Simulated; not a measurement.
The gradient vanishes at this geometry of [TaH4]+ (point group C4v).

```xyz
5

Ta     0.0000     0.0000     0.7150
H      1.4548     0.0000    -0.1787
H      0.0000     1.4548    -0.1787
H     -1.4548     0.0000    -0.1787
H      0.0000    -1.4548    -0.1787
```
Charge +1, spin multiplicity 1.

### Question
A frequency calculation with Hartree-Fock/def2-TZVP with def2 ECPs, restricted follows. What does it show?

### Answer
Minimum. Vibrational wavenumbers (cm⁻¹): 515, 515, 684, 888, 908, 2050, 2113, 2113, 2137. Another start of this set ends 27.2 kcal/mol lower at this level (tetrahedral; that end against this one: sorted bond angles differing by up to 35°; Td). Spin–orbit coupling is left out, which matters for heavy atoms.
